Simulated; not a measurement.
A set of 12 reactions (redistribution), with CCSD(T)/CBS values in kJ/mol:

| reaction | ΔE |
| --- | --- |
| `B[SiH2][SiH](N)F` + `BN=C` → `B[SiH2]N=C` + `B[SiH](N)F` | 114.2 |
| `C=C[Si](O)(O)[SiH3]` + `[SiH3][SiH]1BC1` → `C=C[SiH](O)O` + `[SiH3]B1C[SiH]1[SiH3]` | -13.5 |
| `B[SiH2][SiH](N)F` + `C[SiH](N)[SeH]` → `N[SiH](F)[SeH]` + `B[SiH2][SiH](C)N` | 6.9 |
| `C[SiH2][BH][ZnH]` + `BSC` → `BS[SiH2]C` + `C[BH][ZnH]` | -114.7 |
| `[SH][Al]([SH])[SH]` + `N[Si]Br` → `[NH2][Al]([SH])[SH]` + `S[Si]Br` | 31.4 |
| `[F][GeH2][SH]` + `CBBF` → `F[BH][GeH2][SH]` + `CBF` | -102.0 |
| `C[O][In]([CH3])[O]C` + `N[SiH2]O[SiH3]` → `C[O][In]([CH3])[NH2]` + `CO[SiH2]O[SiH3]` | -31.9 |
| `OB(F)[SiH3]` + `O[SiH2][SiH2]CF` → `OB([SiH3])CF` + `O[SiH2][SiH2]F` | 2.5 |
| `CB(F)F` + `FC[SiH2][NH][AlH2]` → `CB(F)[NH][AlH2]` + `FC[SiH2]F` | -11.4 |
| `FC(F)(F)C1=CC(C(F)(F)F)=[O+][Zn-]([Cl])[O]1` + `[F][Ga]([F])[Cl]` → `[F][Zn][Cl]` + `FC(F)(F)C1=CC(C(F)(F)F)=[O+][Ga-]([F])([Cl])[O]1` | -19.7 |
| `C[CH](C)[Sn][Cl]` + `C[N](C)[Ge][F]` → `C[N](C)[Sn][Cl]` + `C[CH](C)[Ge][F]` | 22.8 |
| `CB(F)F` + `CB(N)C[SiH3]` → `FB(F)C[SiH3]` + `CB(C)N` | 3.1 |

Program: an electronic-structure code. Geometries: PBE0-D4/def2-TZVP. ΔE: electronic, gas phase. CCSD(T)/CBS is the MP2 limit (def2-TZVPP, def2-QZVPP) plus CCSD(T) − MP2 in def2-TZVPP, frozen cores. This one scheme is used for every species. Functionals use def2-TZVPP. Elements past krypton have def2 core potentials. For Br, Ga, Ge, In, Se, Sn outer-core shells are correlated without core-valence functions, which leaves a few kJ/mol of doubt a bond. Scalar relativity is left out up to krypton. One conformer a species, not always the lowest. Close contacts that the SMILES don't draw, and that count in the energies: Al···F 2.01 Å in `FC[SiH2][NH][AlH2]`; Al···F 2.01 Å in `CB(F)[NH][AlH2]`.

Q: Give the mean, mean absolute and largest difference (level minus CCSD(T)/CBS, kJ/mol) for: r2SCAN-D4, ωB97X-V, ωB97M-V, B2PLYP, PBE, PBE0, MP2/def2-TZVPP, SCS-MP2/def2-TZVPP, CCSD/def2-TZVPP, HF/def2-QZVPP, MP2/def2-QZVPP, SCS-MP2/def2-QZVPP, MP2/CBS(def2), CCSD/CBS(def2). (An estimate is asked.)

A: the program gave:
```json
{"level": "r2SCAN-D4", "mean": "3.5", "mean absolute": "4.3", "largest": "24.5"}
{"level": "ωB97X-V", "mean": "2.5", "mean absolute": "2.5", "largest": "8.4"}
{"level": "ωB97M-V", "mean": "1.7", "mean absolute": "2.4", "largest": "5.1"}
{"level": "B2PLYP", "mean": "1.3", "mean absolute": "2.0", "largest": "5.0"}
{"level": "PBE", "mean": "5.2", "mean absolute": "7.5", "largest": "35.0"}
{"level": "PBE0", "mean": "3.8", "mean absolute": "4.6", "largest": "21.0"}
{"level": "MP2/def2-TZVPP", "mean": "-0.5", "mean absolute": "2.5", "largest": "-8.5"}
{"level": "SCS-MP2/def2-TZVPP", "mean": "-0.7", "mean absolute": "2.9", "largest": "-10.9"}
{"level": "CCSD/def2-TZVPP", "mean": "0.5", "mean absolute": "2.2", "largest": "-6.6"}
{"level": "HF/def2-QZVPP", "mean": "-0.8", "mean absolute": "8.1", "largest": "-35.5"}
{"level": "MP2/def2-QZVPP", "mean": "-1.3", "mean absolute": "2.1", "largest": "-9.9"}
{"level": "SCS-MP2/def2-QZVPP", "mean": "-1.3", "mean absolute": "3.2", "largest": "-11.1"}
{"level": "MP2/CBS(def2)", "mean": "-1.7", "mean absolute": "2.2", "largest": "-10.8"}
{"level": "CCSD/CBS(def2)", "mean": "-0.6", "mean absolute": "1.4", "largest": "-6.2"}
```

The largest T1 diagnostic in the set is 0.017, for `C[N](C)[Sn][Cl]` (customary mark 0.02).

CCSD(T)/CBS is a level of theory with its own doubt, and the functionals carry their triple-zeta basis error, so these figures describe this set and don't rank the functionals.

Wall times of runs on species here (3 to 17 atoms): PBE0-D4/def2-TZVPP single point (46 runs), 1 to 7 s each on 2 to 11 threads, plus one NVIDIA H100 GPU for 5 of the runs; wB97X-V/def2-TZVPP single point (46 runs), 2.5 to 17 s each on 2 to 11 threads, plus one NVIDIA H100 GPU for 5 of the runs; wB97M-V/def2-TZVPP single point (46 runs), 3.2 to 18 s each on 2 to 11 threads, plus one NVIDIA H100 GPU for 5 of the runs; CCSD(T)/def2-QZVPP single point (4 runs), 5 to 28 s each on one NVIDIA H100 GPU, with 2 threads; PBE0-D4/def2-TZVP relaxation (46 runs), 4.8 s to 2.4 min each on 2 to 11 threads, plus one NVIDIA H100 GPU for 5 of the runs; PBE0-D4/def2-TZVP vibrational analysis (35 runs), 14 s to 5.5 min each on 2 to 11 threads, plus one NVIDIA H100 GPU for 3 of the runs. They ran on various AMD EPYC, Arm Neoverse and Intel Xeon processors (where recorded). Some hosts and some GPUs were shared, and the program was a development build.
